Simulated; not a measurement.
C6H9Br3FeN3⁺, that is mer-FeBr3(NCMe)3 with one electron fewer. Charge 1, multiplicity 3. Geometry PBE-D4/def2-SVP, that of the neutral doublet; atoms count from 1.

```xyz
22

Fe    0.810    0.112   -0.215
Br    1.216   -0.155    2.162
Br   -0.019    0.321   -2.483
Br    3.095    0.425   -0.788
N    -1.050   -0.144    0.259
C    -2.167   -0.298    0.555
C    -3.554   -0.491    0.935
H    -3.638   -0.603    2.035
H    -3.963   -1.402    0.453
H    -4.166    0.377    0.617
N     0.683    1.953    0.008
C     0.675    3.113    0.131
C     0.717    4.556    0.271
H     1.744    4.921    0.063
H     0.440    4.858    1.302
H     0.022    5.039   -0.445
N     1.064   -1.711   -0.470
C     1.293   -2.840   -0.650
C     1.628   -4.232   -0.887
H     2.704   -4.319   -1.143
H     1.033   -4.639   -1.730
H     1.434   -4.842    0.019
```

Single mean-field runs in def2-TZVP are fitted with def2-universal-jkfit. The charge 1 triplet is spin-contaminated (final ⟨S²⟩ up to 2.20, 2.00 for a pure state).

Q: Estimate the Mulliken populations from the PBE0/def2-TZVP orbitals of the program.

A: 
```json
{"atom": "Fe1", "charge (e)": "-0.43", "spin (α − β)": "2.30", "d electrons": "6.40"}
{"atom": "Br2", "charge (e)": "-0.14", "spin (α − β)": "0.00", "d electrons": "–"}
{"atom": "Br3", "charge (e)": "-0.14", "spin (α − β)": "0.00", "d electrons": "–"}
{"atom": "Br4", "charge (e)": "-0.13", "spin (α − β)": "-0.18", "d electrons": "–"}
{"atom": "N5", "charge (e)": "0.17", "spin (α − β)": "-0.01", "d electrons": "–"}
{"atom": "C6", "charge (e)": "-0.02", "spin (α − β)": "-0.01", "d electrons": "–"}
{"atom": "C7", "charge (e)": "-0.26", "spin (α − β)": "0.00", "d electrons": "–"}
{"atom": "H8", "charge (e)": "0.20", "spin (α − β)": "0.00", "d electrons": "–"}
{"atom": "H9", "charge (e)": "0.20", "spin (α − β)": "0.00", "d electrons": "–"}
{"atom": "H10", "charge (e)": "0.20", "spin (α − β)": "0.00", "d electrons": "–"}
{"atom": "N11", "charge (e)": "0.26", "spin (α − β)": "-0.06", "d electrons": "–"}
{"atom": "C12", "charge (e)": "0.08", "spin (α − β)": "0.01", "d electrons": "–"}
{"atom": "C13", "charge (e)": "-0.27", "spin (α − β)": "0.00", "d electrons": "–"}
{"atom": "H14", "charge (e)": "0.21", "spin (α − β)": "0.00", "d electrons": "–"}
{"atom": "H15", "charge (e)": "0.20", "spin (α − β)": "0.00", "d electrons": "–"}
{"atom": "H16", "charge (e)": "0.20", "spin (α − β)": "0.00", "d electrons": "–"}
{"atom": "N17", "charge (e)": "0.26", "spin (α − β)": "-0.06", "d electrons": "–"}
{"atom": "C18", "charge (e)": "0.08", "spin (α − β)": "0.01", "d electrons": "–"}
{"atom": "C19", "charge (e)": "-0.27", "spin (α − β)": "0.00", "d electrons": "–"}
{"atom": "H20", "charge (e)": "0.21", "spin (α − β)": "0.00", "d electrons": "–"}
{"atom": "H21", "charge (e)": "0.20", "spin (α − β)": "0.00", "d electrons": "–"}
{"atom": "H22", "charge (e)": "0.20", "spin (α − β)": "0.00", "d electrons": "–"}
```
Mulliken values depend strongly on the basis.

Q: Where does the spin sit?

A: Summed by element: Fe 2.30, Br -0.18, N -0.13, C 0.02, H 0.00, of 2 unpaired in all. Largest on single atoms: Fe1 2.30, Br4 -0.18, N17 -0.06.

Q: And the Mayer bond orders between heavy atoms (over 0.3)?

A: Fe1–Br2 1.08 (2.43 Å); Fe1–Br3 1.09 (2.42 Å); Fe1–Br4 1.11 (2.38 Å); Fe1–N5 0.58 (1.94 Å); Fe1–N11 0.75 (1.86 Å); Fe1–N17 0.75 (1.86 Å); N5–C6 2.69 (1.17 Å); C6–C7 0.98 (1.45 Å); N11–C12 2.59 (1.17 Å); C12–C13 0.97 (1.45 Å); N17–C18 2.59 (1.17 Å); C18–C19 0.97 (1.45 Å).
